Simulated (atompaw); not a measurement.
**Pseudopotential generation for dysprosium: PAW (atompaw), PBEsol, non-relativistic.**

Input for atompaw 4.2.0.5:

```
Dy 66
GGA-PBESOL loggrid 2001 logderivrange -13 5 451
6 6 5 4 0 0
6 1 0
5 2 0
4 3 10
0 0 0
c
c
c
c
v
v
c
c
c
v
v
c
v
v
v
3
3.00 2.50 2.65 1.75
n
n
n
y
2.65
n
custom rrkj gramschmidtortho sinc
4 0 troulliermartins
2.00
3.00
2.75
3.00
1.05
3.00
1.05
1.05
PWSCFOUT
UPFDX 0.0125d0 UPFXMIN -7.d0 UPFZMESH 66.d0
END
```

Command:

```bash
atompaw < Dy.input > Dy.log
```

Resulting log (summary file):

```
[... start of the log left out ...]
         rc =    3.0018924647753131
        irc =         1517
   rc_shape =    2.5165532147884941
    rc_vloc =    2.6568805086163367
    rc_core =    1.7566309710652610
   Vloc: Norm-conserving Troullier-Martins with l= 4;e=   0.0000E+00
   Projector type: RRKJ pseudization + Gram-Schmidt ortho.
   Sinc^2 compensation charge shape zeroed at   2.5166E+00

 Number of basis functions     8
 No.   n  nodes  l      Energy         Cp coeff         Occ
  1    5    4    0   -0.3090198E+01  0.1000000E+01  0.2000000E+01
  2    6    5    0   -0.2575161E+00  0.9045059E+00  0.2000000E+01
  3    5    3    1   -0.1799993E+01  0.1000000E+01  0.6000000E+01
  4    6    4    1   -0.9709164E-01 -0.4844512E+01  0.0000000E+00
  5    4    1    2   -0.1137385E+02  0.1000000E+01  0.1000000E+02
  6    5    2    2   -0.1392648E+00 -0.6518854E+01  0.0000000E+00
  7    4    0    3   -0.5175449E+00  0.1000000E+01  0.1000000E+02
  8  999    1    3    0.2650000E+01  0.1620852E+00  0.0000000E+00

 Eigenvalues of overlap operator (in the basis of projectors):
    1       -8.30281686E-01
    2        2.40423138E-01
    3        1.89689434E+00
    4        3.23713999E+00
    5        1.19681331E+01
    6        3.80224127E+01
    7        1.32047906E+02
    8        1.73759021E+06

The overlap operator has at least one negative eigenvalue!
It might be not positive definite...
Program is stopping.
This probably means that your projectors are too similar
or that your PAW basis is incomplete.
Advice: try to change your input parameters (f.i. : reference energies).
```

The run stopped because the overlap operator built from these waves and projectors is not positive definite.

The run took about 1 s on one core of a shared server CPU.
